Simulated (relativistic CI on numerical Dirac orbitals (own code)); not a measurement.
# Line list: Electric-dipole lines, Fm⁴³⁺

Method of calculation: Dirac-Coulomb-Breit CI, orbitals from a KLI potential per configuration, model QED (radiative potential, 1s self-energy scaled to tabulated hydrogen-like ionisation energies), unscaled Slater integrals (own radial code, finite nucleus).

Configuration list (outside the closed core [Ar] 3d10): 4s²4p⁶4d¹⁰4f¹¹, 4s²4p⁶4d⁹4f¹², 4s²4p⁶4d¹⁰4f¹⁰5s, 4s²4p⁶4d⁸4f¹³, 4s²4p⁶4d¹⁰4f⁹5s², 4s²4p⁶4d¹⁰4f¹⁰5p, 4s²4p⁵4d¹⁰4f¹², 4s²4p⁶4d¹⁰4f¹⁰5d, 4s²4p⁴4d¹⁰4f¹³, 4s4p⁶4d¹⁰4f¹², 4s²4p⁵4d⁹4f¹³, 4p⁶4d¹⁰4f¹³, 4s4p⁶4d⁹4f¹³, 4s4p⁶4d¹⁰4f¹¹5s, 4s4p⁵4d¹⁰4f¹³, 4p⁶4d¹⁰4f¹²5s. Levels of other configurations are missing.

```csv
λ vac (nm),Lower,Upper,A (s⁻¹),E lower (eV),E upper (eV)
3.2426,4s²4p⁶4d¹⁰4f¹¹ ⁴I°15/2 [1],4s²4p⁶4d¹⁰4f¹⁰5s ⁴I15/2 [179],6.39e+07,0.000,382.360
3.2464,4s²4p⁶4d¹⁰4f¹¹ ²G°9/2 [2],4s²4p⁶4d¹⁰4f¹⁰5s ²I11/2 [193],9.11e+06,4.945,386.856
3.2514,4s²4p⁶4d¹⁰4f¹¹ ²G°9/2 [2],4s²4p⁶4d¹⁰4f¹⁰5s ⁴H9/2 [190],8.33e+05,4.945,386.276
3.2527,4s²4p⁶4d¹⁰4f¹¹ ²G°9/2 [2],4s²4p⁶4d¹⁰4f¹⁰5s ⁴H11/2 [189],3.97e+06,4.945,386.124
3.2623,4s²4p⁶4d¹⁰4f¹¹ ²P°3/2 [4],4s²4p⁶4d¹⁰4f¹⁰5s ⁴G5/2 [199],2.43e+07,8.051,388.102
3.2634,4s²4p⁶4d¹⁰4f¹¹ ²H°11/2 [3],4s²4p⁶4d¹⁰4f¹⁰5s ²I11/2 [193],2.11e+06,6.932,386.856
3.2719,4s²4p⁶4d¹⁰4f¹¹ ²P°3/2 [4],4s²4p⁶4d¹⁰4f¹⁰5s ⁴D1/2 [194],2.63e+06,8.051,386.982
3.2850,4s²4p⁶4d¹⁰4f¹¹ ²G°9/2 [2],4s²4p⁶4d¹⁰4f¹⁰5s ⁴G11/2 [180],2.79e+07,4.945,382.371
3.3024,4s²4p⁶4d¹⁰4f¹¹ ²H°11/2 [3],4s²4p⁶4d¹⁰4f¹⁰5s ⁴G11/2 [180],3.48e+06,6.932,382.371
3.3049,4s²4p⁶4d¹⁰4f¹¹ ²G°9/2 [2],4s²4p⁶4d¹⁰4f¹⁰5s ⁴K11/2 [175],6.42e+05,4.945,380.097
3.3154,4s²4p⁶4d¹⁰4f¹¹ ²D°5/2 [5],4s²4p⁶4d¹⁰4f¹⁰5s ⁴G5/2 [199],2.13e+06,14.141,388.102
3.3199,4s²4p⁶4d¹⁰4f¹¹ ²D°5/2 [5],4s²4p⁶4d¹⁰4f¹⁰5s ⁶I7/2 [195],1.52e+06,14.141,387.595
3.3225,4s²4p⁶4d¹⁰4f¹¹ ²H°11/2 [3],4s²4p⁶4d¹⁰4f¹⁰5s ⁴K11/2 [175],4.46e+06,6.932,380.097
3.3475,4s²4p⁶4d¹⁰4f¹¹ ⁴I°15/2 [1],4s²4p⁶4d¹⁰4f¹⁰5s ⁴M17/2 [131],3.29e+05,0.000,370.373
3.3920,4s²4p⁶4d¹⁰4f¹¹ ²H°11/2 [3],4s²4p⁶4d¹⁰4f¹⁰5s ⁴I11/2 [142],1.36e+06,6.932,372.453
3.4081,4s²4p⁶4d¹⁰4f¹¹ ²H°11/2 [3],4s²4p⁶4d¹⁰4f¹⁰5s ⁴G9/2 [136],7.78e+05,6.932,370.719
3.4263,4s²4p⁶4d¹⁰4f¹¹ ²F°7/2 [6],4s²4p⁶4d¹⁰4f¹⁰5s ⁴F7/2 [171],3.06e+06,17.409,379.269
3.4391,4s²4p⁶4d¹⁰4f¹¹ ²F°7/2 [6],4s²4p⁶4d¹⁰4f¹⁰5s ⁴P5/2 [167],7.44e+05,17.409,377.926
3.4513,4s²4p⁶4d¹⁰4f¹¹ ²H°9/2 [8],4s²4p⁶4d¹⁰4f¹⁰5s ⁴G11/2 [180],4.01e+06,23.134,382.371
3.4619,4s²4p⁶4d¹⁰4f¹¹ ²G°9/2 [2],4s²4p⁶4d¹⁰4f¹⁰5s ⁴H11/2 [111],1.13e+06,4.945,363.079
3.4969,4s²4p⁶4d¹⁰4f¹¹ ²H°11/2 [3],4s²4p⁶4d¹⁰4f¹⁰5s ²G9/2 [106],2.18e+05,6.932,361.491
3.5010,4s²4p⁶4d¹⁰4f¹¹ ²K°15/2 [12],4s²4p⁶4d¹⁰4f¹⁰5s ²L15/2 [176],1.55e+06,26.007,380.150
3.5038,4s²4p⁶4d¹⁰4f¹¹ ²F°7/2 [6],4s²4p⁶4d¹⁰4f¹⁰5s ⁴F9/2 [138],7.07e+05,17.409,371.264
3.5497,4s²4p⁶4d¹⁰4f¹¹ ⁴I°15/2 [1],4s²4p⁶4d¹⁰4f¹⁰5s ²L17/2 [71],3.05e+05,0.000,349.286
3.5560,4s²4p⁶4d¹⁰4f¹¹ ²F°7/2 [6],4s²4p⁶4d¹⁰4f¹⁰5s ⁶I9/2 [114],8.39e+05,17.409,366.073
3.8565,4s²4p⁶4d¹⁰4f¹¹ ²P°3/2 [4],4s²4p⁶4d¹⁰4f¹⁰5s ²D5/2 [45],5.01e+05,8.051,329.548
3.8935,4s²4p⁶4d¹⁰4f¹¹ ²F°7/2 [6],4s²4p⁶4d¹⁰4f¹⁰5s ²F7/2 [52],4.82e+05,17.409,335.852
```

Terms are leading LS components. Brackets give the number of a level in order of energy, since labels repeat. The list gives strong lines, with weight on those to low levels, without lines whose two gauges differ by over a factor of 2.5, among the lowest 200 of 2710 levels, so that lines to higher ones, which can be the strongest, are missing. Levels whose partners in the same complex of configurations lie outside the list can be far off, and so can their lines. Rates are taken at the computed energies, electric ones in the length gauge.

At this charge energies of transitions that change n are usually good to better than 1 %, and those within a shell (Δn = 0) to a few per cent.

LS names give the leading component of a level, which can be under half, so a name can repeat, a term be missing and a line seem to break the LS rules.

Timing: the calculation behind this needed 2.5 s of wall time on one thread (processor not recorded).
